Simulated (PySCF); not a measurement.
Constitutional and geometric isomers with formula C2H7BO. Isolated molecules, 0 K electronic values unless said otherwise. One relaxed conformer stands for each flexible species; it need not be the lowest. Strings in code marks are SMILES.

Quantity: electronic energy of isomers of C2H7BO relative to `CB(C)O` (C–B–O–H torsion 2°), in eV.

A: `CBOC` (C–B–O–C torsion 180°)
B: `CCBO` (C–C–B–O torsion 0°, C–B–O–H torsion 0°)
C: `B[C@@H](C)O`
D: `CBCO` (C–B–C–O torsion -179°, B–C–O–H torsion -1°)
E: `BCOC`

### Question
Order them by electronic energy of isomers of C2H7BO relative to `CB(C)O` (C–B–O–H torsion 2°) (lowest first) at the level BP86/6-31G* // PBE0-D4/def2-TZVP (PySCF).

### Answer
B (0.52 eV), A (0.67 eV), D (2.48 eV), C (2.96 eV), E (3.13 eV)
